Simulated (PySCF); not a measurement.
Al(Cl)(Me)(NCO) (C₂H₃AlClNO), SMILES [CH3][Al]([Cl])[N]=C=O. Atoms are numbered in the order given.

```xyz
9

Al    -0.3667     0.5095    -0.3225
Cl    -2.1281    -0.6563    -0.2705
C     -0.3107     2.2905    -1.0911
H      0.4673     2.3499    -1.8806
H     -0.0394     3.0373    -0.3155
H     -1.2820     2.5870    -1.5331
N      1.0867    -0.2403     0.3916
C      2.0408    -0.8006     0.8900
O      2.9765    -1.3373     1.3732
```

Geometry optimised at PBE-D3(BJ)/def2-SVP. The structure was generated by enumeration; whether it is a known compound was not checked. One conformer was computed; it need not be the lowest.

These are PySCF with HF/def2-TZVP values and carry that method's errors.

ESP charges are fitted to the potential on shells at 1.4 to 2.0 van der Waals radii. Atomic charges (e):

| atom | Löwdin | Mulliken | IAO | ESP fit | meta-Löwdin |
|---|---|---|---|---|---|
| Al1 | -0.11 | 0.85 | 1.25 | 1.10 | 1.08 |
| Cl2 | 0.26 | -0.33 | -0.40 | -0.36 | -0.38 |
| C3 | -0.47 | -0.61 | -0.79 | -0.77 | -0.62 |
| H4 | 0.14 | 0.14 | 0.14 | 0.17 | 0.12 |
| H5 | 0.14 | 0.14 | 0.14 | 0.17 | 0.12 |
| H6 | 0.14 | 0.14 | 0.14 | 0.14 | 0.12 |
| N7 | 0.03 | -0.58 | -0.72 | -0.75 | -0.62 |
| C8 | -0.23 | 0.66 | 0.70 | 0.72 | 0.65 |
| O9 | 0.10 | -0.40 | -0.47 | -0.44 | -0.46 |
